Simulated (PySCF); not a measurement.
Someone meant to run WB97X/6-31G (PySCF) on tetrasilane (H10Si4), singlet, at a GFN2-xTB geometry.

Input for PySCF:
```python
from pyscf import gto, scf, dft

mol = gto.Mole()
mol.atom = '''
    Si    2.12583184   -0.97992047    0.95213831
    Si    1.08981859    0.98375056    0.30426897
    Si   -0.75044984    0.70364371   -1.09076116
    Si   -2.44442748   -0.60418660   -0.21378814
    H     3.28463556   -0.80359186    1.82955270
    H     1.19310244   -1.85202856    1.67198931
    H     2.60001803   -1.74488376   -0.20450490
    H     2.07880162    1.89236712   -0.29930356
    H     0.65736030    1.72312849    1.50366285
    H    -0.28813097    0.11273720   -2.35935737
    H    -1.29524875    2.00357968   -1.51659198
    H    -2.96034576   -0.04672178    1.03956982
    H    -3.60309509   -0.77983848   -1.09151795
    H    -1.95792107   -1.95076868    0.10048935
'''
mol.basis = '6-31g'
mol.verbose = 4
mol.build()

mf = dft.RKS(mol)
mf.xc = 'wb97x'
mf.max_cycle = 2
mf.kernel()
mf.analyze()
```

It wrote (shortened):

```
MO #15  energy= -3.78510556369612  occ= 2
MO #16  energy= -3.78509136933859  occ= 2
MO #17  energy= -3.78492337792103  occ= 2
MO #18  energy= -3.78491997028972  occ= 2
MO #19  energy= -3.78486908544505  occ= 2
MO #20  energy= -3.78486699019592  occ= 2
MO #21  energy= -0.760582036692619 occ= 2
MO #22  energy= -0.721129176989242 occ= 2
MO #23  energy= -0.673310003999857 occ= 2
MO #24  energy= -0.628443658163784 occ= 2
MO #25  energy= -0.498309358118326 occ= 2
MO #26  energy= -0.495580629025962 occ= 2
MO #27  energy= -0.479204957319865 occ= 2
MO #28  energy= -0.468950618999967 occ= 2
MO #29  energy= -0.455999332828131 occ= 2
MO #30  energy= -0.455020103013811 occ= 2
MO #31  energy= -0.432774069049111 occ= 2
MO #32  energy= -0.417274764578883 occ= 2
MO #33  energy= -0.40817793603547  occ= 2
MO #34  energy= 0.0480680964716915 occ= 0
MO #35  energy= 0.0637783978461983 occ= 0
MO #36  energy= 0.0856295224063074 occ= 0
MO #37  energy= 0.0860713441168335 occ= 0
MO #38  energy= 0.0989486744783052 occ= 0
MO #39  energy= 0.108594330463771  occ= 0
MO #40  energy= 0.134323428794783  occ= 0
MO #41  energy= 0.163166801091297  occ= 0
 ** Mulliken pop on meta-lowdin orthogonal AOs  **
 ** Mulliken pop  **
 ** Mulliken atomic charges  **
charge of    0Si =      0.09964
charge of    1Si =      0.03684
charge of    2Si =      0.03683
charge of    3Si =      0.09965
charge of    4H =     -0.02487
charge of    5H =     -0.03423
charge of    6H =     -0.03330
charge of    7H =     -0.01853
charge of    8H =     -0.02555
charge of    9H =     -0.02554
charge of   10H =     -0.01853
charge of   11H =     -0.03330
charge of   12H =     -0.02488
charge of   13H =     -0.03423
Dipole moment(X, Y, Z, Debye):  0.02964,  0.14696, -0.06844
```

Question: Diagnose this run.

Answer: max_cycle is too small for the SCF. The run doesn't converge: `SCF not converged.`. Mend: leave the default of 50.
```diff
 mf.xc = 'wb97x'
-mf.max_cycle = 2
 mf.kernel()
```
The mended run converges to -1163.75279 Eh.
